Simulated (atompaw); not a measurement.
# Plane-wave convergence, PAW (atompaw) potential for americium (Am)

```json
{
  "Element": "americium (Am)",
  "Generator": "atompaw 4.2.0.5",
  "Type": "PAW",
  "Functional": "PBE",
  "Relativity": "scalar-relativistic",
  "Frozen core": "[Xe] 4f14 5d10",
  "Valence charge": "17",
  "Reference configuration": "5f7 6s2 6p6 6d0 7s2 7p0",
  "Partial waves": "6s (bound): rc 1.85 bohr; 7s (bound): rc 3.00 bohr; 6p (bound): rc 2.60 bohr; 7p (bound, empty): rc 2.55 bohr; 6d (bound, empty): rc 3.00 bohr; 6d channel at 1.4 Ry: rc 3.00 bohr; 5f (bound): rc 1.55 bohr; 5f channel at 0.4 Ry: rc 3.00 bohr",
  "Local potential": "troulliermartins scheme with l = 4 at 0 Ry, radius 2.20 bohr",
  "Core correction": "smooth core density matched at 2.80 bohr",
  "Augmentation charge": "sinc compensation charge, radius 2.30 bohr; PAW radius 3.00 bohr; waves and projectors: custom rrkj vanderbiltortho"
}
```

The pseudo-atom Hamiltonian at the reference potential is diagonalised in spherical Bessel functions j_l(qr) that vanish at 20 bohr, with q² up to the cutoff. All-electron valence levels (Ry): 6s -3.7355, 7s -0.2850, 6p -1.6801, 7p -0.0688, 6d -0.0864, 5f -0.1859.

How do the lowest levels (Ry) of each channel move with the cutoff, and are there ghosts?

| cutoff (Ry) | s #1 | s #2 | s #3 | p #1 | p #2 | d #1 | f #1 | f #2 | Σ f·Δε (mRy) |
| --- | --- | --- | --- | --- | --- | --- | --- | --- | --- |
| 8 | -3.6747 | -0.2849 | 0.0016 | -1.6667 | -0.0609 | -0.0841 | 0.0959 | 0.2084 | 2174.4 |
| 18 | -3.7353 | -0.2850 | 0.0015 | -1.6800 | -0.0685 | -0.0864 | 0.0959 | 0.2083 | 1973.5 |
| 35 | -3.7355 | -0.2850 | 0.0014 | -1.6802 | -0.0687 | -0.0864 | -0.0417 | 0.0960 | 1009.3 |
| 55 | -3.7355 | -0.2850 | 0.0014 | -1.6802 | -0.0687 | -0.0864 | -0.1835 | 0.0959 | 16.9 |
| 90 | -3.7355 | -0.2850 | 0.0014 | -1.6802 | -0.0687 | -0.0864 | -0.1857 | 0.0959 | 1.6 |
| 140 | -3.7355 | -0.2850 | 0.0014 | -1.6802 | -0.0687 | -0.0864 | -0.1858 | 0.0959 | 0.2 |
| 400 | -3.7355 | -0.2850 | 0.0014 | -1.6802 | -0.0687 | -0.0864 | -0.1859 | 0.0959 | 0.0 |

Result: no extra level below or beside the all-electron valence levels (s, p, d, f tested); 10 mRy is reached at 60 Ry and 1 mRy at 110 Ry.

Cost: the atompaw run behind this took 11 s of wall time on one thread (processor not recorded).
